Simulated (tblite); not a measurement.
Isomers of C3H7NO2Si. Level: GFN2-xTB in tblite, geometry and Hessian alike; calculated harmonic values, unscaled, isolated species. Against measured fundamentals such values can be off by several per cent, at times by over 20. Modes of hydrogen on silicon can be 10 to 20 % off. One conformer each.

Electronic energies: GFN2-xTB at the same geometries; isomer energies are rough at this level and their order can be wrong.

```tsv
SMILES	electronic energy, lowest = 0 (kcal/mol)
C=NC(=C)O[SiH2]O	0.0
C=CO[SiH2]C(N)=O	24.8
[H]/N=C\[SiH2]OC(C)=O	23.2
```

**Question.** How do GFN2-xTB zero-point energies change the relative energies?

**Answer.** 
```
               SMILES  ZPE (kcal/mol)  of it from modes above 1550 cm⁻¹  electronic (kcal/mol)  with ZPE, lowest = 0 (kcal/mol)  lowest mode (cm⁻¹)  rings
     C=NC(=C)O[SiH2]O            60.3                              34.2                    0.0                              0.0                  59      0
[H]/N=C\[SiH2]OC(C)=O            60.9                              33.5                   23.2                             23.8                  51      0
     C=CO[SiH2]C(N)=O            60.8                              34.7                   24.8                             25.4                  49      0
```

The zero-point energies span 0.6 kcal/mol, from `C=NC(=C)O[SiH2]O` to `[H]/N=C\[SiH2]OC(C)=O`. The order is unchanged.

Time and hardware: 3 timed runs behind this (GFN2-xTB harmonic vibrations; inputs of 14 atoms) took 0.31 to 0.41 s of wall time each, on one thread of Arm Neoverse V1 or Arm Neoverse V2. The hosts were shared, so the times are rough.
